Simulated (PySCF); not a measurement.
Molecule: SMILES [O-][N+](=O)C1CCCC1, C5H9NO2.

Geometry:
| atom | x (Å) | y (Å) | z (Å) |
| --- | --- | --- | --- |
| O1 | 1.585 | 1.191 | -1.342 |
| N2 | 1.956 | 0.606 | -0.350 |
| O3 | 3.100 | 0.310 | -0.099 |
| C4 | 0.912 | 0.137 | 0.634 |
| C5 | 0.295 | -1.161 | 0.082 |
| C6 | -0.973 | -0.702 | -0.630 |
| C7 | -1.506 | 0.377 | 0.309 |
| C8 | -0.249 | 1.135 | 0.760 |
| H9 | 1.482 | -0.024 | 1.555 |
| H10 | 0.038 | -1.801 | 0.941 |
| H11 | 1.002 | -1.727 | -0.542 |
| H12 | -0.712 | -0.260 | -1.605 |
| H13 | -1.684 | -1.522 | -0.809 |
| H14 | -2.249 | 1.037 | -0.162 |
| H15 | -1.997 | -0.097 | 1.176 |
| H16 | -0.327 | 1.529 | 1.782 |
| H17 | -0.054 | 1.982 | 0.088 |

Geometry PBE0-D3(BJ)/def2-SVP throughout; GIAO in PySCF 2.14, gas phase, one conformer, non-relativistic; equivalent atoms averaged; functional PBE0.

A run gave: O3 637.1, O1 596.0, N2 405.6, C4 83.7, C5/C8 32.7, H9 4.30, H11/H17 2.05, H12/H14 1.72, H13/H15 1.28 ppm (shifts δ (against H2O, NH3, TMS at the same level)).

**Question.** Which basis set was used in that run?
A. aug-cc-pVDZ
B. def2-SVP
C. pcSseg-0
D. cc-pVDZ
E. def2-TZVP

**Answer.** B. C5/C8 tells them apart best: def2-SVP gives 32.7, cc-pVDZ gives 34.7, aug-cc-pVDZ gives 34.6, pcSseg-0 gives 37.0, def2-TZVP gives 36.0 ppm.

Wall-clock times with 17 atoms in the input: PBE0/pcSseg-0 NMR shielding, 10 s; PBE0/def2-SVP NMR shielding, 21 s; PBE0/cc-pVDZ NMR shielding, 22 s; PBE0/aug-cc-pVDZ NMR shielding, 52 s; PBE0/def2-TZVP NMR shielding, 63 s. They ran on one thread of Intel Xeon Platinum 8488C. Each time covers all that its run computed. The hosts were shared with other jobs.
